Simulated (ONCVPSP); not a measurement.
Pseudopotential generation for thorium (Th): ONCV, PBE, fully relativistic.

Th (Z = 90), optimised norm-conserving Vanderbilt (ONCV), made with ONCVPSP 4.0.1 (PBE, fully relativistic). Core [Xe] 4f14 5d10, reference 6s2 6p6 6d2 7s1.75 7p0.25. Waves: 6s+7s: rc 2.90 bohr, ncon 4, nbas 8, qcut 5.2 1/bohr, 2 projectors; 6p+7p: rc 2.85 bohr, ncon 4, nbas 8, qcut 3.8 1/bohr, 2 projectors; 6d: rc 4.00 bohr, ncon 4, nbas 9, qcut 4.4 1/bohr, 1 projector; f scattering state at 0.42 Ha: rc 3.05 bohr, ncon 4, nbas 9, qcut 3.4 1/bohr, 2 projectors, debl 2 Ha. Local part: polynomial inside 2.20 bohr (lpopt 5, dvloc0 4 Ha). Core correction: Teter function fitted to the true core (icmod 2), fcfact 0.25.

Open shells are filled in proportion to 2j + 1.

In the f channel the program set the typed energies aside and used -0.137, 1.863 Ha (j = l + 1/2; the other j can differ).

Calculated quality:

* Cutoffs needed: 7.4 Ha and 9.5 Ha (the cutoffs (Ha) at which the residual kinetic energy of the hardest occupied pseudo-wave falls to 1 and 0.1 mHa per electron) The cutoffs count occupied waves only; projector 2 of the f channel, the hardest unoccupied one, needs 47 Ha at the loose tolerance.
* Ghost test: no bound ghost flagged but for a GHOST(-) flag that falls on a real empty level of the atom; no localised positive-energy state flagged
* Configuration tests: 1 of 4 tests not solved or not reliable
* rms error of d²Exc/dni dnj: 5.24 mHa without and 2.35 mHa with the model core

Generation and tests took about 11 s on one core of a shared server CPU.
